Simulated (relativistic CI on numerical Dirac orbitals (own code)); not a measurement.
Energy levels of Ts XIII

Method of calculation: Dirac-Coulomb-Breit CI, separate exchange-only KLI orbitals for each configuration, a model potential for QED, unscaled Slater integrals (own radial code, finite nucleus).

Configurations in the expansion (outside the closed core [Xe] 4f14 5d10 5f14): 6s2 6p6 6d5, 6s2 6p6 6d4 7s, 6s2 6p6 6d4 6f, 6s2 6p5 6d6, 6s2 6p6 6d4 7p, 6s2 6p6 6d3 7s 7p, 6s2 6p6 6d3 6f 7s, 6s2 6p6 6d4 8s, 6s 6p6 6d6, 6s2 6p6 6d3 7s2, 6s2 6p6 6d2 6f 7s2, 6s2 6p6 6d2 7s2 7p, 6s2 6p6 6d2 7s2 8s, 6p6 6d7, 6p5 6d8. Double excitations out of closed p, d and f shells are left out; levels of such configurations are missing from the list, as are those of other unlisted configurations, and high levels can miss mixing partners.

The lowest level is 6s2 6p6 6d5 4P_5/2, with 28 % of that term; Hund's rules for 6s2 6p6 6d5 give 6S with J = 5/2, of which the calculation keeps J, while another term leads.

```csv
No.,Configuration,Term,J,E (eV),%,Landé g,jj configuration (%)
1,6s2 6p6 6d5,4P,5/2,0.0000,28,1.365,6d5/2 (92)
2,6s2 6p6 6d5,6S,5/2,5.5080,38,1.334,6d3/2^3 6d5/2^2 (87)
3,6s2 6p6 6d5,4G,7/2,7.5212,35,1.167,6d3/2^3 6d5/2^2 (99)
4,6s2 6p6 6d5,4D,3/2,7.6316,41,1.203,6d3/2^3 6d5/2^2 (97)
5,6s2 6p6 6d5,2H,11/2,8.0358,41,1.121,6d3/2^3 6d5/2^2 (98)
6,6s2 6p6 6d5,4G,9/2,8.6282,33,1.146,6d3/2^3 6d5/2^2 (95)
7,6s2 6p6 6d5,4D,5/2,8.8996,32,1.151,6d3/2^3 6d5/2^2 (90)
8,6s2 6p6 6d5,4P,1/2,9.1233,46,1.819,6d3/2^3 6d5/2^2 (86)
9,6s2 6p6 6d5,2F,7/2,9.8260,39,1.086,6d3/2^3 6d5/2^2 (96)
10,6s2 6p6 6d5,2D,3/2,11.8823,58,0.799,6d3/2^3 6d5/2^2 (81)
11,6s2 6p6 6d5,2D,5/2,12.9064,30,1.283,6d3/2^2 6d5/2^3 (86)
12,6s2 6p6 6d5,4D,7/2,14.2033,52,1.219,6d3/2^2 6d5/2^3 (98)
13,6s2 6p6 6d5,2I,11/2,14.6148,51,1.090,6d3/2^2 6d5/2^3 (98)
14,6s2 6p6 6d5,4G,9/2,14.7779,58,1.149,6d3/2^2 6d5/2^3 (95)
15,6s2 6p6 6d5,4D,1/2,14.9621,75,0.526,6d3/2^2 6d5/2^3 (95)
16,6s2 6p6 6d5,4P,3/2,15.4220,51,1.170,6d3/2^2 6d5/2^3 (95)
17,6s2 6p6 6d5,2F,5/2,15.6017,43,1.011,6d3/2^2 6d5/2^3 (94)
18,6s2 6p6 6d5,2I,13/2,15.6413,100,1.076,6d3/2^2 6d5/2^3 (100)
19,6s2 6p6 6d5,2H,9/2,16.8045,52,1.110,6d3/2^2 6d5/2^3 (100)
20,6s2 6p6 6d5,2G,7/2,16.8874,58,0.998,6d3/2^2 6d5/2^3 (98)
21,6s2 6p6 6d5,4F,5/2,17.1320,64,1.050,6d3/2^2 6d5/2^3 (97)
22,6s2 6p6 6d5,2D,3/2,17.4500,87,0.850,6d3/2^2 6d5/2^3 (80)
23,6s2 6p6 6d5,4P,1/2,18.0675,39,1.807,6d3/2^2 6d5/2^3 (77)
24,6s2 6p6 6d5,2G,7/2,18.2479,45,1.045,6d3/2^2 6d5/2^3 (92)
25,6s2 6p6 6d5,2G,9/2,19.6794,75,1.110,6d3/2^2 6d5/2^3 (94)
26,6s2 6p6 6d4 7s,4P,1/2,20.7732,46,2.497,6d3/2^4 7s (89)
27,6s2 6p6 6d5,4P,5/2,21.4831,30,1.285,6d3/2 6d5/2^4 (74)
28,6s2 6p6 6d5,2P,3/2,21.7037,70,1.184,6d3/2^2 6d5/2^3 (93)
29,6s2 6p6 6d5,2D,5/2,22.3580,56,1.127,6d3/2^2 6d5/2^3 (66)
30,6s2 6p6 6d5,2F,7/2,23.0787,29,1.189,6d3/2 6d5/2^4 (97)
31,6s2 6p6 6d5,2D,3/2,23.3947,29,0.979,6d3/2 6d5/2^4 (93)
32,6s2 6p6 6d5,2H,11/2,23.6820,57,1.074,6d3/2 6d5/2^4 (98)
33,6s2 6p6 6d5,2G,9/2,24.5987,57,1.118,6d3/2 6d5/2^4 (93)
34,6s2 6p6 6d5,2D,5/2,25.2084,65,1.119,6d3/2 6d5/2^4 (82)
35,6s2 6p6 6d5,2G,7/2,25.6003,56,1.004,6d3/2 6d5/2^4 (93)
36,6s2 6p6 6d4 7s,6D,3/2,26.0648,62,1.770,6d3/2^3 6d5/2 7s (92)
37,6s2 6p6 6d5,2P,1/2,26.7997,55,1.183,6d3/2 6d5/2^4 (84)
38,6s2 6p6 6d4 7s,6D,5/2,28.2100,53,1.461,6d3/2^3 6d5/2 7s (79)
39,6s2 6p6 6d4 7s,2P,1/2,28.6354,35,1.221,6d3/2^3 6d5/2 7s (84)
40,6s2 6p6 6d4 7s,6D,7/2,28.8186,26,1.229,6d3/2^3 6d5/2 7s (87)
41,6s2 6p6 6d4 7s,4F,9/2,28.8427,34,1.241,6d3/2^3 6d5/2 7s (91)
42,6s2 6p6 6d5,2D,3/2,29.2886,73,0.875,6d3/2 6d5/2^4 (91)
43,6s2 6p6 6d4 7s,4H,7/2,30.2646,27,1.029,6d3/2^3 6d5/2 7s (89)
44,6s2 6p6 6d4 7s,4D,3/2,30.5784,35,0.956,6d3/2^3 6d5/2 7s (91)
45,6s2 6p6 6d4 7s,4G,5/2,31.1138,31,0.933,6d3/2^3 6d5/2 7s (89)
46,6s2 6p6 6d5,2D,5/2,31.9076,44,1.152,6d5/2^5 (89)
47,6s2 6p6 6d4 7s,6D,9/2,34.4386,37,1.236,6d3/2^2 6d5/2^2 7s (91)
48,6s2 6p6 6d4 7s,6D,5/2,34.4460,33,1.376,6d3/2^2 6d5/2^2 7s (75)
49,6s2 6p6 6d4 7s,6D,1/2,34.6517,36,2.193,6d3/2^2 6d5/2^2 7s (88)
50,6s2 6p6 6d4 7s,6D,7/2,34.7781,40,1.264,6d3/2^2 6d5/2^2 7s (76)
51,6s2 6p6 6d4 7s,4H,11/2,35.7151,64,1.164,6d3/2^2 6d5/2^2 7s (99)
52,6s2 6p6 6d4 7s,4F,3/2,35.7904,26,1.155,6d3/2^2 6d5/2^2 7s (89)
53,6s2 6p6 6d4 7s,4H,7/2,36.3941,32,1.060,6d3/2^2 6d5/2^2 7s (97)
54,6s2 6p6 6d4 7s,4H,13/2,36.5252,56,1.163,6d3/2^2 6d5/2^2 7s (97)
55,6s2 6p6 6d4 7s,4D,5/2,36.8896,46,1.109,6d3/2^2 6d5/2^2 7s (96)
56,6s2 6p6 6d4 7s,4D,3/2,36.9063,66,1.329,6d3/2^2 6d5/2^2 7s (97)
57,6s2 6p6 6d4 7s,4F,5/2,37.2080,44,1.160,6d3/2^2 6d5/2^2 7s (94)
58,6s2 6p6 6d4 7s,2H,9/2,37.3043,32,1.078,6d3/2^2 6d5/2^2 7s (95)
59,6s2 6p6 6d4 7s,4D,1/2,37.7633,69,0.366,6d3/2^2 6d5/2^2 7s (97)
60,6s2 6p6 6d4 7p,4D°,1/2,37.7720,37,0.686,6d3/2^4 7p1/2 (96)
61,6s2 6p6 6d4 7s,2F,7/2,37.7931,35,1.190,6d3/2^2 6d5/2^2 7s (94)
62,6s2 6p6 6d4 7s,2G,9/2,37.8888,44,1.097,6d3/2^2 6d5/2^2 7s (92)
63,6s2 6p6 6d4 7s,2I,11/2,38.0500,54,1.013,6d3/2^2 6d5/2^2 7s (99)
64,6s2 6p6 6d4 7s,2G,7/2,38.6355,66,0.972,6d3/2^2 6d5/2^2 7s (92)
65,6s2 6p6 6d4 7s,2P,3/2,38.9177,26,0.994,6d3/2^2 6d5/2^2 7s (80)
66,6s2 6p6 6d4 7s,2F,5/2,39.0343,41,1.072,6d3/2^2 6d5/2^2 7s (91)
67,6s2 6p6 6d4 7s,4F,3/2,39.7674,56,0.670,6d3/2^2 6d5/2^2 7s (94)
68,6s2 6p6 6d4 7s,4F,9/2,39.8425,66,1.279,6d3/2^2 6d5/2^2 7s (88)
69,6s2 6p6 6d4 7s,4P,5/2,39.8886,36,1.261,6d3/2^2 6d5/2^2 7s (91)
70,6s2 6p6 6d4 7s,2F,7/2,41.6892,27,1.156,6d3/2^2 6d5/2^2 7s (79)
```

Energies count from the lowest computed level; ° marks odd parity. Filled j subshells are mostly left out of the jj labels.

The mean weight of the leading LS term, summed over parents, in these 70 levels is 47 %, and that of the leading jj configuration (from the same eigenvectors) 91 %, so jj coupling describes them better and the LS labels are nominal.

At this charge energies of transitions that change n are usually good to better than 1 %, and those within a shell (Δn = 0) to a few per cent. Terms inside the open d or f shell come out 10 to 20 % too wide with unscaled integrals. Levels and lines within the n = 5 or 6 shells can be off by up to 10 % or somewhat more, and those that change n by about 2 %, since core polarisation is missing.

LS names give the leading component of a level, which can be under half, so a name can repeat, a term be missing and a line seem to break the LS rules.

Cost: the run behind this needed 1.8 s of wall time on one thread of Intel Xeon 6975P-C (Granite Rapids). The host was shared, so the time is rough.
